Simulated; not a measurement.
Species: Hs I. Configuration: [Rn] 5f14 6d(up 5, down 1) 7s2.

Calculated with a radial shooting solver on a logarithmic mesh with Libxc functionals: scalar-relativistic Kohn-Sham, PBE, spin-polarised, spherical densities, point nucleus.

Energy parts (hartree):
part                        energy
total                  -42625.0433
kinetic                 55473.8859
electron-nucleus      -112804.2171
Hartree                 15343.1203
exchange-correlation     -637.8324

Orbitals (lengths in bohr, moments of r in powers of bohr; r(max) is where P^2 peaks; r(90%) holds 90 % of the orbital's charge):
| orbital | occ. | eigenvalue (hartree) | r(max) | r(90%) | <r^4> | <r> |
|---|---|---|---|---|---|---|
| 1s down | 1 | -6437.066 | 0.005744 | 0.0198 | 7.694e-08 | 0.01044 |
| 1s up | 1 | -6437.066 | 0.005744 | 0.0198 | 7.694e-08 | 0.01044 |
| 2s up | 1 | -1287.319 | 0.03662 | 0.0693 | 9.620e-06 | 0.04386 |
| 2s down | 1 | -1287.315 | 0.03662 | 0.0693 | 9.620e-06 | 0.04386 |
| 2p up | 3 | -985.6993 | 0.03347 | 0.0717 | 0.00001108 | 0.04359 |
| 2p down | 3 | -985.6960 | 0.03347 | 0.0717 | 0.00001108 | 0.04359 |
| 3s up | 1 | -341.0928 | 0.1055 | 0.169 | 0.0003417 | 0.1142 |
| 3s down | 1 | -341.0916 | 0.1055 | 0.169 | 0.0003417 | 0.1142 |
| 3p up | 3 | -260.3199 | 0.1133 | 0.185 | 0.0004875 | 0.1232 |
| 3p down | 3 | -260.3187 | 0.1133 | 0.185 | 0.0004875 | 0.1232 |
| 3d up | 5 | -208.6427 | 0.09361 | 0.175 | 0.0003892 | 0.1133 |
| 3d down | 5 | -208.6403 | 0.09361 | 0.175 | 0.0003892 | 0.1133 |
| 4s up | 1 | -95.18489 | 0.2340 | 0.349 | 0.006448 | 0.2441 |
| 4s down | 1 | -95.18198 | 0.2340 | 0.349 | 0.006448 | 0.2441 |
| 4p up | 3 | -69.07239 | 0.2598 | 0.392 | 0.01019 | 0.2720 |
| 4p down | 3 | -69.06982 | 0.2598 | 0.392 | 0.01019 | 0.2720 |
| 4d up | 5 | -49.38611 | 0.2624 | 0.413 | 0.01241 | 0.2808 |
| 4d down | 5 | -49.38300 | 0.2624 | 0.413 | 0.01241 | 0.2808 |
| 4f up | 7 | -30.54735 | 0.2220 | 0.408 | 0.01163 | 0.2679 |
| 4f down | 7 | -30.54440 | 0.2220 | 0.408 | 0.01163 | 0.2679 |
| 5s up | 1 | -23.59609 | 0.4692 | 0.683 | 0.09678 | 0.4860 |
| 5s down | 1 | -23.58892 | 0.4692 | 0.684 | 0.09680 | 0.4860 |
| 5p up | 3 | -15.03477 | 0.5347 | 0.793 | 0.1749 | 0.5602 |
| 5p down | 3 | -15.02866 | 0.5348 | 0.793 | 0.1748 | 0.5602 |
| 5d up | 5 | -8.01019 | 0.5904 | 0.920 | 0.3124 | 0.6370 |
| 5d down | 5 | -8.00433 | 0.5904 | 0.919 | 0.3115 | 0.6368 |
| 6s up | 1 | -3.88632 | 0.9505 | 1.45 | 1.935 | 1.024 |
| 6s down | 1 | -3.85551 | 0.9484 | 1.44 | 1.895 | 1.019 |
| 6p up | 3 | -1.75193 | 1.163 | 1.86 | 5.318 | 1.299 |
| 6p down | 3 | -1.69051 | 1.157 | 1.85 | 5.179 | 1.289 |
| 5f up | 7 | -1.57434 | 0.6698 | 1.23 | 1.035 | 0.8038 |
| 5f down | 7 | -1.55961 | 0.6695 | 1.22 | 0.9978 | 0.7993 |
| 7s up | 1 | -0.30984 | 2.321 | 4.00 | 111.3 | 2.723 |
| 7s down | 1 | -0.24766 | 2.373 | 4.24 | 141.4 | 2.853 |
| 6d up | 5 | -0.21841 | 1.599 | 3.20 | 48.49 | 2.063 |
| 6d down | 1 | -0.14058 | 1.592 | 3.43 | 67.82 | 2.155 |

The highest occupied level is 6d down at -3.825 eV. Spin moment in Bohr magnetons: 4. The density falls to 0.001 e/bohr^3 at r = 4.61 bohr.

The run behind this took 0.43 s on one thread (processor not recorded).
